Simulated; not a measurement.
Wavefunction ladder for CH$_{3}$ClF$_{2}$OSW (`C[O][W]([F])([F])(=[S])[Cl]`)

```xyz
10

C    -1.243    0.919    0.862
O    -0.649    0.105   -0.104
W     0.839   -0.779   -0.700
F     0.061   -2.393   -0.190
F     2.439   -1.680   -0.419
S     0.705   -0.631   -2.794
Cl    2.033    1.062    0.018
H    -0.510    1.658    1.201
H    -2.101    1.426    0.416
H    -1.574    0.313    1.710
```

Charge 0, multiplicity 1. Correlated methods include outer-core shells of W, which these sets cover unevenly. W: def2 effective core potential. The geometry is a stationary point of PBE0-D4/def2-TZVP. It is one conformer, not always the lowest. Frozen core, restricted reference, the Gaussian-basis code of the program.

| basis | HF (Eh) | MP2 corr. | CCSD corr. | (T) | CCSD(T) total |
| --- | --- | --- | --- | --- | --- |
| def2-SVP | -1236.41120 | -1.35692 | -1.33838 | -0.05516 | -1237.80474 |
| def2-TZVPP | -1237.13352 | -1.79524 | – | – | – |
| def2-QZVPP | -1237.17320 | -1.96722 | – | – | – |

Wall-clock times of runs on this molecule (10 atoms): PBE0-D4/def2-SVP single point, 2.8 s; PBE0-D4/def2-TZVP vibrational analysis, 7.6 min. They ran on 4 threads of Intel Xeon Platinum 8259CL. The hosts were shared, so the times are rough. The program was a development build.
